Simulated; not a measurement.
The hafnium ion Hf20+, 52 electrons, occupied as [Kr] 4d10 4f6.

Calculated with a radial shooting solver on a logarithmic mesh with Libxc functionals: scalar-relativistic Kohn-Sham, PBEsol, spin-polarised, spherical densities, finite nucleus; open shells are filled with parallel spins first (spin-orbit coupling, left out, can overturn this in heavy ions); Fermi nuclear charge, rms radius 5.347 fm.

Energy parts (eV):
part                      energy
total                 -405907.67
kinetic                444960.83
electron-nucleus      -972493.57
Hartree                129317.01
exchange-correlation    -7691.95

Orbitals (lengths in bohr, moments of r in powers of bohr; <r^-3> diverges for s and p1/2; r(90%) holds 90 % of the orbital's charge):
orbital  occ.  eigenvalue (eV)  <r^-3>      <r>  <1/r>  r(90%)
1s down     1        -65784.55       -  0.01900  83.75  0.0345
1s up       1        -65784.53       -  0.01900  83.75  0.0345
2s up       1        -11702.48       -  0.08042  19.56   0.125
2s down     1        -11702.30       -  0.08041  19.56   0.125
2p up       3        -10345.10   17770  0.07175  17.85   0.117
2p down     3        -10344.97   17770  0.07174  17.85   0.117
3s up       1        -3090.933       -   0.2087  7.237   0.306
3s down     1        -3085.884       -   0.2085  7.247   0.305
3p up       3        -2685.134    3922   0.2085  6.713   0.312
3p down     3        -2680.082    3934   0.2082  6.722   0.311
3d up       5        -2203.716   509.5   0.1889  6.349   0.293
3d down     5        -2199.844   511.2   0.1886  6.358   0.293
4s up       1        -1034.462       -   0.4559  3.164   0.651
4s down     1        -1025.850       -   0.4564  3.157   0.652
4p up       3        -896.5362   985.3   0.4785  2.914   0.690
4p down     3        -888.2083   979.5   0.4792  2.907   0.691
4d up       5        -718.8392   115.3   0.4976  2.653   0.734
4d down     5        -710.6421   114.4   0.4988  2.645   0.736
4f up       6        -521.3121   23.63   0.5047  2.348   0.778
4f down     0        -512.6367   23.46   0.5075  2.339   0.784
5s up       0        -481.1170       -   0.8891  1.565    1.24
5s down     0        -476.4431       -   0.8936  1.554    1.24
5p up       0        -430.4295   301.5   0.9469  1.450    1.32
5p down     0        -426.2359   296.1   0.9519  1.439    1.33

The highest occupied level is 4f up at -521.31 eV. The electron density at the nucleus is 1.28e+06 e/bohr^3 (large components only). The spin density at the nucleus is -27.06 e/bohr^3 (1s 0.10, 2s -4.12, 3s -43.13, 4s 20.08). Summed over all electrons, <r^2> = 7.525 bohr^2, which gives a Langevin (diamagnetic) susceptibility term of -5.96 x 10^-6 cm^3/mol. Spin moment in Bohr magnetons: 6. For comparison, the ionisation energy in NIST's Atomic Spectra Database is 570 eV (theoretical). In exact Kohn-Sham theory the highest level is minus the ionisation energy, but local and semilocal functionals leave it too shallow, through self-interaction and a potential that decays too fast; potentials with the right tail come closer. The density falls to 0.001 e/bohr^3 at r = 1.50 bohr.

The calculation behind this took 0.28 s on one thread (processor not recorded).
